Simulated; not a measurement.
Values are calculated unless marked as measured or tabulated.
Neutral polonium, configuration [Hg] 6p4. Level of theory: scalar-relativistic Kohn-Sham, SCAN, spin-polarised, spherical densities, finite nucleus; open shells are filled with parallel spins first (spin-orbit coupling, left out, can overturn this in heavy ions); meta-GGA in the generalised Kohn-Sham scheme; Fermi nuclear charge, rms radius 5.5628 fm (a radial shooting solver on a logarithmic mesh with Libxc functionals).

Unscreened Slater integrals over Kohn-Sham orbitals (eV). They are taken over the spin-up orbitals.

\begin{tabular}{lr}
integral & value \\ \hline
F0(6p,6p) & 8.8836 \\
F2(6p,6p) & 4.7506 \\
F0(6p,6s) & 9.9745 \\
G1(6p,6s) & 6.0287 \\
F0(6p,5d) & 11.108 \\
F2(6p,5d) & 3.2869 \\
G1(6p,5d) & 1.1829 \\
G3(6p,5d) & 1.0113 \\
F0(6p,5p) & 11.366 \\
F2(6p,5p) & 2.5097 \\
G0(6p,5p) & 0.40541 \\
G2(6p,5p) & 0.54761 \\
F0(6s,6s) & 11.756 \\
F0(6s,5d) & 14.054 \\
G2(6s,5d) & 2.7137 \\
F0(6s,5p) & 14.576 \\
G1(6s,5p) & 1.0764 \\
F0(5d,5d) & 20.862 \\
F2(5d,5d) & 10.924 \\
F4(5d,5d) & 7.3199 \\
F0(5d,5p) & 23.158 \\
F2(5d,5p) & 11.798 \\
G1(5d,5p) & 14.464 \\
G3(5d,5p) & 9.0297 \\
F0(5p,5p) & 26.555 \\
F2(5p,5p) & 14.349 \\
\end{tabular}

Derived for the open shells (J is the average intra-shell exchange parameter used in DFT+U). 6p: J = F2/5 = 0.9501 eV.

Time and hardware: the calculation behind this took 0.51 s of wall time on one thread (processor not recorded).
